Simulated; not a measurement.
Total energies of TiCp2(OMe) (C11H13OTi) from the program at PBE0-D4/def2-TZVP, gas phase (1 Eh = 27.2114 eV = 2625.5 kJ/mol). The reference geometry is relaxed at r2SCAN-D4/def2-SVP.

| state | geometry | energy (Eh) |
| --- | --- | --- |
| charge 0 doublet | reference | -1351.18082 |
| charge 1 singlet | reference | -1350.94772 |
| charge 1 singlet | relaxed at r2SCAN-D4/def2-SVP | -1350.95095 |
| charge -1 singlet | reference | -1351.17112 |
| free Ti atom (triplet) | – | -849.14317 |
| free C atom (triplet) | – | -37.80537 |
| free H atom (doublet) | – | -0.50104 |
| free O atom (triplet) | – | -75.01860 |

Single mean-field runs in def2-TZVP are fitted with def2-universal-jkfit.

**Question.** Work out the vertical ionisation energy to the singlet.

**Answer.** E(charge 1 singlet) − E(charge 0 doublet) = -1350.94772 − (-1351.18082) = 0.23310 Eh = 6.34 eV. For comparison, −ε of the highest occupied level of the spin that leaves is 5.19 eV at this level, 1.15 eV less.

**Question.** Work out the vertical electron affinity, to the singlet.

**Answer.** E(charge 0 doublet) − E(charge -1 singlet) = -1351.18082 − (-1351.17112) = -0.00970 Eh = -0.26 eV; negative, so the extra electron isn't bound. The basis lacks diffuse functions, which makes affinities too small.

**Question.** Give the fundamental gap IE − EA, the Mulliken electronegativity (IE + EA)/2 and the hardness (IE − EA)/2.

**Answer.** From the values in Eh: IE − EA = 0.23310 − (-0.00970) = 0.24280 Eh = 6.61 eV; (IE + EA)/2 = 3.04 eV; (IE − EA)/2 = 3.30 eV.

**Question.** How much does the charge 1 singlet relax, and what is the adiabatic ionisation energy?

**Answer.** Relaxation: -1350.94772 − (-1350.95095) = 0.00323 Eh = 0.09 eV. Adiabatic ionisation energy: 0.22987 Eh = 6.26 eV, without zero-point energy. 

**Question.** What is the binding energy per atom against free atoms?

**Answer.** Atoms: 1 × (-849.14317) + 11 × (-37.80537) + 13 × (-0.50104) + 1 × (-75.01860) = -1346.53436 Eh. Binding: -1346.53436 − (-1351.18082) = 4.64646 Eh = 126.44 eV, or 4.86 eV for each of 26 atoms (no zero-point energy, no counterpoise term).

A triplet lies near this restricted singlet, and broken spin symmetry wasn't tried. At PBE0-D4/def2-TZVP the highest occupied level of the charge -1 singlet lies above zero (up to 1.35 eV). By energy differences it is unbound by 0.26 eV (vertical, to the charge 0 doublet, at PBE0-D4/def2-TZVP) and held by the finite basis.

Cost: 4 timed runs behind this (PBE0-D4/def2-TZVP single point; inputs of 26 atoms) needed 7 to 12 s of wall time each, on one NVIDIA H100 GPU, with 2 threads of AMD EPYC 7R13. Launch command: `dft run in.yaml --threads 2 --pin off --events-out ev --progress --plain --max-ram 32768MiB --backend cuda --devices 0, --max-vram 18GiB`. The hosts and some GPUs were shared, so the times are rough. The program was a development build.
